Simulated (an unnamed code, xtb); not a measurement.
# Isomers of C2H3AlO in order of energy

6 gas-phase structures of C2H3AlO, found in a search over its isomers (lower ones may exist). Each was relaxed with GFN2-xTB; where two conformers were screened, the lower at r2SCAN-D4/def2-SVP//GFN2-xTB is listed:

A. `C=C[O][Al]`, a singlet
B. a singlet given by its coordinates
C. `O=C=[CH][AlH2]`, a singlet
D. `C#[C][AlH][OH]`, a singlet
E. a singlet given by its coordinates
F. `C#C[O][AlH2]`, a singlet

B (Å):

```xyz
7

C    -0.7810    0.3913    0.2772
C    -0.2861    0.9501   -0.8483
Al   -1.4710    2.3862   -0.2111
O    -1.6796    1.1568    0.9999
H    -0.5895   -0.5760    0.7208
H     0.4203    0.4518   -1.4930
H    -2.0519    3.7792   -0.4083
```

Close contacts (Å): C1–C2 1.35, C1–Al3 2.17, C1–O4 1.38, C2–Al3 1.97, Al3–O4 1.74, C1–H5 1.08, C2–H6 1.08, Al3–H7 1.52.

E (Å):

```csv
atom,x (Å),y (Å),z (Å)
C,-0.3622,1.2165,-1.6131
C,0.6643,1.4419,-0.7892
Al,0.5238,1.4391,1.1983
O,0.4199,1.4373,2.7620
H,-0.2485,1.2260,-2.6898
H,-1.3608,1.0132,-1.2525
H,1.6381,1.6392,-1.2465
```

Close contacts (Å): C1–C2 1.34, C2–Al3 1.99, Al3–O4 1.57, C1–H5 1.08, C1–H6 1.08, C2–H7 1.09.

**Question.** Which do you expect lowest at r2SCAN-D4/def2-SVP//GFN2-xTB, and how would the others follow?

**Answer.** Calculated order at r2SCAN-D4/def2-SVP//GFN2-xTB: A (0.0), D (13.3), B (15.6), C (17.8), E (29.7), F (40.5) kcal/mol.

Energies above the lowest of each column, in kcal/mol; the last columns are at r2SCAN-D4/def2-SVP geometries and were run for some of them only (a dash: not run or not comparable):

```
structure  GFN2-xTB  HF/STO-3G  r2SCAN-D4/def2-SVP//GFN2-xTB  r2SCAN-D4/def2-SVP  CCSD(T)/def2-TZVP
        A       8.2        0.0                           0.0                 0.0                0.0
        D       5.1       16.1                          13.3                10.6                3.0
        B      15.6        0.9                          15.6                14.7               16.6
        C      24.5       14.0                          17.8                17.1                  –
        E      19.9       50.5                          29.7                   –                  –
        F       0.0       19.1                          40.5                   –                  –
```

CCSD(T)/def2-TZVP puts A lowest of those it was run on; GFN2-xTB picks F. Flexible structures stand in one conformer each, not always the lowest. Frequencies (r2SCAN-D4/def2-SVP) were run for A, B, D alone.

Over these structures GFN2-xTB departs from r2SCAN-D4/def2-SVP//GFN2-xTB by 12.2 kcal/mol on average once a common shift is removed. The r2SCAN-D4/def2-SVP//GFN2-xTB energy: about 1.2 s on a shared host (unnamed code).

Hardware for the timed runs behind this: one thread of Intel Xeon Platinum 8488C (Sapphire Rapids). The machines were shared, and the unnamed code was a development build.
